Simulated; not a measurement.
Results of a calculation; reference values are marked as such.
Species: At6+. Configuration: [Xe] 4f14 5d10 6s1 (the NIST ground configuration).

Code: a radial shooting solver on a logarithmic mesh with Libxc functionals. Model: Dirac Kohn-Sham, PBE, spin-unpolarised, spherical densities, finite nucleus; Fermi nuclear charge, rms radius 5.5391 fm.

Energy parts (hartree):
| part | energy |
|---|---|
| total | -22911.5402 |
| kinetic | 27011.7213 |
| electron-nucleus | -58057.4621 |
| Hartree | 8547.6078 |
| exchange-correlation | -413.4072 |

Orbitals (lengths in bohr, moments of r in powers of bohr; <r^-3> diverges for s and p1/2; r(90%) holds 90 % of the orbital's charge):
| orbital | occ. | eigenvalue (hartree) | <r^2> | <r^-3> | r(90%) | <1/r> | small-component weight |
|---|---|---|---|---|---|---|---|
| 1s1/2 | 2 | -3518.493 | 0.0003254 | - | 0.0281 | 107.1 | 1.06e-01 |
| 2s1/2 | 2 | -639.4482 | 0.004856 | - | 0.100 | 26.67 | 2.46e-02 |
| 2p1/2 | 2 | -615.3693 | 0.003395 | - | 0.0872 | 26.64 | 2.48e-02 |
| 2p3/2 | 4 | -519.8291 | 0.004571 | 26570 | 0.0995 | 20.80 | 2.15e-02 |
| 3s1/2 | 2 | -157.9612 | 0.03142 | - | 0.244 | 9.767 | 8.34e-03 |
| 3p1/2 | 2 | -146.9773 | 0.02844 | - | 0.235 | 9.680 | 8.30e-03 |
| 3p3/2 | 4 | -125.4399 | 0.03470 | 6370 | 0.259 | 8.150 | 7.36e-03 |
| 3d3/2 | 4 | -107.4368 | 0.02632 | 1123 | 0.233 | 8.051 | 7.25e-03 |
| 3d5/2 | 6 | -102.9072 | 0.02801 | 901.5 | 0.239 | 7.719 | 7.00e-03 |
| 4s1/2 | 2 | -39.17997 | 0.1490 | - | 0.521 | 4.163 | 2.92e-03 |
| 4p1/2 | 2 | -34.34540 | 0.1502 | - | 0.527 | 4.054 | 2.82e-03 |
| 4p3/2 | 4 | -28.96581 | 0.1802 | 1601 | 0.576 | 3.526 | 2.46e-03 |
| 4d3/2 | 4 | -21.09973 | 0.1846 | 259.1 | 0.595 | 3.335 | 2.26e-03 |
| 4d5/2 | 6 | -20.09612 | 0.1946 | 202.9 | 0.610 | 3.219 | 2.17e-03 |
| 4f5/2 | 6 | -9.84670 | 0.2041 | 46.58 | 0.652 | 2.907 | 1.82e-03 |
| 4f7/2 | 8 | -9.60774 | 0.2098 | 43.99 | 0.661 | 2.863 | 1.78e-03 |
| 5s1/2 | 2 | -9.39137 | 0.6954 | - | 1.12 | 1.772 | 8.37e-04 |
| 5p1/2 | 2 | -7.65891 | 0.7792 | - | 1.19 | 1.656 | 7.50e-04 |
| 5p3/2 | 4 | -6.55602 | 0.9421 | 325.4 | 1.31 | 1.465 | 6.35e-04 |
| 5d3/2 | 4 | -4.06392 | 1.315 | 39.66 | 1.58 | 1.222 | 4.60e-04 |
| 5d5/2 | 6 | -3.91313 | 1.392 | 30.64 | 1.62 | 1.182 | 4.36e-04 |
| 6s1/2 | 1 | -2.98854 | 3.346 | - | 2.44 | 0.7564 | 2.05e-04 |
| 6p1/2 | 0 | -2.49427 | 4.071 | - | 2.70 | 0.6807 | 1.71e-04 |
| 6p3/2 | 0 | -2.28570 | 4.771 | 62.99 | 2.92 | 0.6214 | 1.50e-04 |
| 5f5/2 | 0 | -1.64691 | 3.963 | 2.366 | 2.83 | 0.6835 | 1.54e-04 |
| 5f7/2 | 0 | -1.63555 | 4.045 | 2.231 | 2.86 | 0.6749 | 1.50e-04 |
| 7s1/2 | 0 | -1.46849 | 11.47 | - | 4.45 | 0.4109 | 8.27e-05 |

The highest occupied level is 6s1/2 at -81.322 eV. Summed over all electrons, <r^2> = 30.37 bohr^2, which gives a Langevin (diamagnetic) susceptibility term of -24.1 x 10^-6 cm^3/mol. For comparison, the ionisation energy in NIST's Atomic Spectra Database is 85 eV (theoretical). In exact Kohn-Sham theory the highest level is minus the ionisation energy, but local and semilocal functionals leave it too shallow, through self-interaction and a potential that decays too fast; potentials with the right tail come closer. The electron density at the nucleus is 3.503e+06 e/bohr^3. The density falls to 0.001 e/bohr^3 at r = 2.91 bohr.

Beside tabulated values, note that spin-unpolarised runs miss the spin-polarisation part of the exchange energy of open shells.

Run time: the calculation behind this needed 0.23 s (wall time) on one thread (processor not recorded).
